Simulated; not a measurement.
Q: Spin polarisation of the 5d5 shell in the rhenium ion Re2+. Start: [Xe] 4f14 5d(up 2.5, down 2.5); electrons of 5d are moved from spin down to spin up, other shells keep equal spins. Method: scalar-relativistic Kohn-Sham, r2SCAN, spin-polarised, spherical densities, finite nucleus; meta-GGA in the generalised Kohn-Sham scheme; Fermi nuclear charge, rms radius of each element as measured or else 0.836 A^(1/3) + 0.57 fm; computed with a radial shooting solver on a logarithmic mesh with Libxc functionals. Estimate the energy gained and the exchange splitting at a moment of 5 Bohr magnetons.

A: At moment 5 the spin-polarisation energy is -5.808 eV and the 5d exchange splitting 5.133 eV, that is 1.027 eV per Bohr magneton; E = -I m^2/4 would give I = 0.929 eV.

Run times: of two timed runs behind this, the shorter needed 0.24 s of wall time and the longer 0.26 s, on one thread (processor not recorded).
